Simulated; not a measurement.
Molecule: BaCl, charge 0, multiplicity 2. SMILES: [Cl][Ba]
Geometry: optimised at B3LYP-D3(BJ)/def2-TZVP.

Wanted: atomisation energy, in kcal/mol. Terms: spin-orbit terms left out; def2 sets with scalar-relativistic core potentials past Kr; atomisation electronic, to ground-state atoms; UHF or UKS for open shells; LANL2DZ with its own core potentials from Na on. Ab initio and DFT rows: single points at B3LYP-D3(BJ) geometries. The spin state of an ion or metal species was assumed, not searched.

| species | coefficient | E at B3LYP/LANL2DZ, Eh | E at PBE/def2-TZVPD, Eh |
|---|---|---|---|
| [Cl][Ba] | -1 | -40.21465 | -485.60158 |
| Ba atom | +1 | -25.21587 | -25.46690 |
| Cl atom | +1 | -14.89606 | -459.95933 |

 1 Eh = 627.5095 kcal/mol.

Problem. Work the quantity out at each level.

Solution. 
- B3LYP/LANL2DZ: the sum of coefficient times E is 0.10272 Eh, or 64.46 kcal/mol. Result: 64.5 kcal/mol.
- PBE/def2-TZVPD: the sum of coefficient times E is 0.17535 Eh, or 110.03 kcal/mol. Result: 110.0 kcal/mol.
